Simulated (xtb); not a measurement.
xtb input:

```bash
xtb mol.xyz --gfnff --opt tight --chrg 1 --uhf 1
```
mol.xyz:
```
4

N     -0.00000000     0.00000000    -0.00000000
H      1.02518092    -0.02305353    -0.01265764
H     -0.49240386     0.89923605     0.02450653
H     -0.53277706    -0.87618252    -0.01184889
```

Q: Predict the final energy.

A: 0.95789 Eh (GFN-FF).
